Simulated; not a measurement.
Reactions of CH$_{5}$GeNO (`N=[C](O)[GeH3]`).

Calculated with an electronic-structure code (gas phase, PBE0-D4/def2-TZVP geometries, no zero-point term in ΔE). CBS: MP2 limit from def2 TZ/QZ plus the TZ coupled-cluster correction, frozen cores. This one scheme is used for every species. For As, Ge outer-core shells are correlated without core-valence functions, which leaves a few kJ/mol of doubt a bond. Scalar relativity is left out up to krypton. One conformer a species, not always the lowest.

Order these by ΔE at CCSD(T)/CBS, lowest first. (Best estimate.)
A. `N=[C](O)[GeH3]` + `CO[SiH2]S` → `CO[SiH2][S][GeH3]` + `N=CO`
B. `N=[C](O)[GeH3]` + CH₃NH₂ → `CNC(=N)O` + GeH₄
C. `N=[C](O)[GeH3]` + H₂S → `N=C(O)S` + GeH₄
D. `N=[C](O)[GeH3]` + `O[AsH2]` → `O[AsH][GeH3]` + `N=CO`

A (-73.0 kJ/mol), D (-51.4 kJ/mol), B (-15.0 kJ/mol), C (+19.0 kJ/mol).

Largest T1 diagnostic: 0.014, for `N=C(O)S`.

Wall-clock times of runs on species here: PBE0-D4/def2-TZVP vibrational analysis (8 runs), 2.9 to 88 s each. They ran on 2 to 4 threads of various AMD EPYC and Arm Neoverse processors (where recorded), plus one NVIDIA H100 GPU for one of the runs. Some shared hosts and GPUs; development build.
